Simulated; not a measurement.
Fl, 114 electrons, occupied as [Rn] 5f14 6d10 7s2 7p2 (a chosen configuration; the ground configuration is not known).

Method: scalar-relativistic Kohn-Sham, PBEsol, spin-polarised, spherical densities, finite nucleus; open shells are filled with parallel spins first (spin-orbit coupling, left out, can overturn this in heavy ions); Fermi nuclear charge, rms radius 6.1 fm (estimated from 0.836 A^(1/3) + 0.57 fm); computed with a radial shooting solver on a logarithmic mesh with Libxc functionals.

Energy parts (eV):
total: -1339342.99
kinetic: 1801399.02
electron-nucleus: -3595394.40
Hartree: 473585.09
exchange-correlation: -18932.70

Orbitals (lengths in bohr, moments of r in powers of bohr):
orbital,occ.,eigenvalue (eV),<r^2>
1s up,1,-201764.5,0.0001318
1s down,1,-201764.5,0.0001318
2s up,1,-41448.91,0.001912
2s down,1,-41448.91,0.001912
2p up,3,-30728.77,0.002035
2p down,3,-30728.76,0.002035
3s up,1,-11159.45,0.01250
3s down,1,-11159.45,0.01250
3p up,3,-8307.443,0.01526
3p down,3,-8307.437,0.01526
3d up,5,-6639.898,0.01310
3d down,5,-6639.894,0.01310
4s up,1,-3217.320,0.05578
4s down,1,-3217.313,0.05578
4p up,3,-2295.363,0.07161
4p down,3,-2295.356,0.07161
4d up,5,-1661.663,0.07735
4d down,5,-1661.655,0.07735
4f up,7,-1082.177,0.06957
4f down,7,-1082.169,0.06957
5s up,1,-850.7676,0.2135
5s down,1,-850.7543,0.2135
5p up,3,-542.1903,0.2898
5p down,3,-542.1775,0.2898
5d up,5,-309.7620,0.3702
5d down,5,-309.7450,0.3702
6s up,1,-162.4090,0.8669
6s down,1,-162.3740,0.8670
5f up,7,-98.2972,0.5240
5f down,7,-98.2741,0.5240
6p up,3,-77.4658,1.366
6p down,3,-77.4404,1.365
6d up,5,-17.1562,2.778
6d down,5,-16.9392,2.712
7s up,1,-15.7379,5.364
7s down,1,-15.0156,5.200
7p up,2,-3.6653,14.40
7p down,0,-2.4191,14.56

The highest occupied level is 7p up at -3.665 eV. The electron density at the nucleus is 4.88e+07 e/bohr^3 (large components only). The density falls to 0.001 e/bohr^3 at r = 4.82 bohr. Spin moment in Bohr magnetons: 2. Summed over all electrons, <r^2> = 92.51 bohr^2, which gives a Langevin (diamagnetic) susceptibility term of -73.3 x 10^-6 cm^3/mol. The spin density at the nucleus is -121.5 e/bohr^3 (1s -2.4, 2s 1.2, 3s 0.5, 4s 0.0, 5s 0.5, 6s 2.4, 7s -123.6).

Time and hardware: the calculation behind this took 0.53 s (wall time) on one thread (processor not recorded).
